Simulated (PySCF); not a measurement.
Compound: C₃H₇Ga.
Numbering: `[CH2:1]=[C:2]([CH3:3])[GaH2:4]` (hydrogens: H5, H6 on C1; H7, H8, H9 on C3; H10, H11 on Ga4)

Geometry (GFN2-xTB, Å), atoms numbered from 1 in this order:
```xyz
11
C3H7Ga angstrom
C     -0.2509    1.5321    0.1313
C     -0.1058    0.2153    0.0355
C     -1.2306   -0.7663    0.1918
Ga     1.7346   -0.5055   -0.3661
H      0.6086    2.1863    0.0165
H     -1.1974    2.0188    0.3303
H     -1.1713   -1.2330    1.1781
H     -2.2069   -0.2943    0.0861
H     -1.1320   -1.5628   -0.5522
H      2.9778    0.4703   -0.4746
H      1.9793   -2.0581   -0.6027
```

Vertical excitations from PySCF (density fitting, frozen core in the response, grid level 2 and gas phase unless stated; continuum runs use non-equilibrium linear response for the excitations) on a GFN2-xTB geometry. Reference run:

```json
{"settings": "PBE0/ANO-RCC-VDZP, fitting basis def2-qzvpp-jkfit, full TDDFT, 6 singlets", "S1, eV (f)": "4.52 (0.001)", "S2, eV (f)": "5.01 (0.081)", "S3, eV (f)": "5.19 (0.000)", "S4, eV (f)": "6.76 (0.003)", "S5, eV (f)": "6.93 (0.008)", "S6, eV (f)": "7.18 (0.055)", "T1, eV (Tamm–Dancoff)": "3.78", "mean α (au)": "63.0"}
```

Q: What do these settings give: WP04/6-31G, full TDDFT, 12 singlets?

A: 
```
                           settings    S1, eV (f)    S2, eV (f)    S3, eV (f)    S4, eV (f)    S5, eV (f)    S6, eV (f)  T1, eV (Tamm–Dancoff)  mean α (au)
WP04/6-31G, full TDDFT, 12 singlets  4.80 (0.000)  5.07 (0.079)  5.50 (0.000)  6.84 (0.004)  7.11 (0.009)  7.51 (0.002)                   3.84         54.3
```

S1 moves by +0.28 eV; functional and basis change together, so the shift can't be laid on one. States are counted by energy in each run and needn't keep their character from row to row.

WP04 was designed for NMR shieldings or shifts; total energies of different functionals aren't comparable. ANO-RCC sets were contracted for a scalar-relativistic Hamiltonian, but ran non-relativistically here.

Q: Give the leading configurations of S1 (H = HOMO, L = LUMO) and the HOMO–LUMO gap of each run.

A: 
```
                                                                 settings  S1 configurations (weight)  S1 (eV)  orbital gap (eV)  S1 − gap (eV)
PBE0/ANO-RCC-VDZP, fitting basis def2-qzvpp-jkfit, full TDDFT, 6 singlets                  H−1→L 0.99     4.52              5.84          -1.32
                                      WP04/6-31G, full TDDFT, 12 singlets                  H−1→L 0.99     4.80              5.20          -0.40
```

The basis is contracted for a relativistic Hamiltonian, but the run is non-relativistic. The PBE0/ANO-RCC-VDZP calculation is non-relativistic and has no spin–orbit coupling, an omission that weighs most on gallium.

Wall-clock times with 11 atoms in the input: TDDFT WP04/6-31G, 4.6 s; TDDFT PBE0/ANO-RCC-VDZP, 6.9 s. They ran on one thread of Arm Neoverse V2. Each time covers all that its run computed. The hosts were shared with other jobs.
